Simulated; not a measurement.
Input (BHLYP/def2-TZVPD):

Input:
```yaml
crystal:
  periodic: [false, false, false]
  atoms:
    - {symbol: Ga, position_ang: [0.00000000, 0.00000000, 0.00000000]}
basis:
  gaussian:
    orbitals: def2-TZVPD
hamiltonian:
  xc: {name: BHLYP}
total_charge: 1
scf: {lower_state_search: full}
```

End of the output:

```
integrals: 0.01 GiB planned
454 factors; their error is unknown
mean field: 0.12 GiB planned
mean field evaluation 1: about -52369.8169 eV, gradient 4.8e0 eV
mean field evaluation 2: about -52369.8269 eV, gradient 6.2e0 eV
mean field evaluation 4: about -52369.8507 eV, gradient 9.6e-3 eV
mean field evaluation 8: about -52370.2114 eV, gradient 1.3e-5 eV
mean field -52370.21141053 eV, -1924.5697715328 hartree, gradient 8.8e-5 eV, S^2 0.000000; 0 other end points of the search recorded, 0 dependent functions left out
reference -52370.21150683 eV, -1924.5697750718 hartree; 15, 15 occupied and 39, 39 virtual orbitals, 454 factors
Total energy: -52370.21150683 eV, -1924.5697750718 hartree
```
